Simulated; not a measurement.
```yaml
crystal:
  periodic: [false, false, false]
  atoms:
    - {symbol: C, position_ang: [-1.312549, -0.546641, 0.828897]}
    - {symbol: Ge, position_ang: [0.543513, 0.029549, 0.708529]}
    - {symbol: C, position_ang: [0.943648, 0.468785, -1.096836]}
    - {symbol: C, position_ang: [1.180756, 0.742508, -2.243626]}
    - {symbol: F, position_ang: [1.434128, 1.032412, -3.454397]}
    - {symbol: H, position_ang: [-1.561063, -0.803981, 1.859340]}
    - {symbol: H, position_ang: [-1.472535, -1.421050, 0.197677]}
    - {symbol: H, position_ang: [-1.973200, 0.253875, 0.495222]}
    - {symbol: H, position_ang: [0.795878, 1.281870, 1.563903]}
    - {symbol: H, position_ang: [1.504523, -1.088625, 1.144191]}
basis:
  gaussian: {orbitals: cc-pVTZ-DK}
hamiltonian: {xc: {name: SVWN5}, pseudopotentials: {relativity: scalar}}
output: {forces: true}
```

```sh
$ dft run in.yaml --threads 4 --pin off --events-out ev --progress --plain --max-ram 10444MiB
```

Shortened log:

```
Functional definition: SVWN5
1314 factors; their error is unknown
mean field evaluation 1: about -62871.6595 eV, gradient 8.9e1 eV
mean field evaluation 2: about -62834.3769 eV, gradient 1.4e2 eV
mean field evaluation 4: about -62887.3476 eV, gradient 1.9e1 eV
mean field evaluation 8: about -62888.1387 eV, gradient 2.4e-1 eV
mean field evaluation 16: about -62888.1161 eV, gradient 2.5e-3 eV
mean field -62888.11607722 eV, -2311.0956387417 hartree, gradient 2.1e-5 eV, S^2 0.000000; 0 other end points of the search recorded, 0 dependent functions left out
reference -62888.11611374 eV, -2311.0956400838 hartree; 32, 32 occupied and 201, 201 virtual orbitals, 1314 factors
Total energy: -62888.11611374 eV, -2311.0956400838 hartree
Relativity: scalar
Atom 0 at    -1.312549    -0.546641     0.828897 Å, force     0.486823     0.152583    -0.039496 eV/Å
Atom 1 at     0.543513     0.029549     0.708529 Å, force    -0.156512     0.005200    -0.293521 eV/Å
Atom 2 at     0.943648     0.468785    -1.096836 Å, force    -0.222892    -0.250495     1.038641 eV/Å
Atom 3 at     1.180756     0.742508    -2.243626 Å, force     0.146495     0.169156    -0.708848 eV/Å
Atom 4 at     1.434128     1.032412    -3.454397 Å, force    -0.025654    -0.028311     0.117065 eV/Å
Atom 5 at    -1.561063    -0.803981     1.859340 Å, force    -0.017169    -0.050741     0.256965 eV/Å
Atom 6 at    -1.472535    -1.421050     0.197677 Å, force     0.001348    -0.204778    -0.163580 eV/Å
Atom 7 at    -1.973200     0.253875     0.495222 Å, force    -0.123631     0.213121    -0.089388 eV/Å
Atom 8 at     0.795878     1.281870     1.563903 Å, force    -0.020191    -0.083931    -0.073270 eV/Å
Atom 9 at     1.504523    -1.088625     1.144191 Å, force    -0.068616     0.078195    -0.044568 eV/Å
Dipole moment:    -0.176146    -0.073885     0.119785 e Å
```

Hardware: 4 threads of an Intel Xeon 6975P-C on a shared host. Wall time 1.1 s, peak host memory 0.32 GiB.
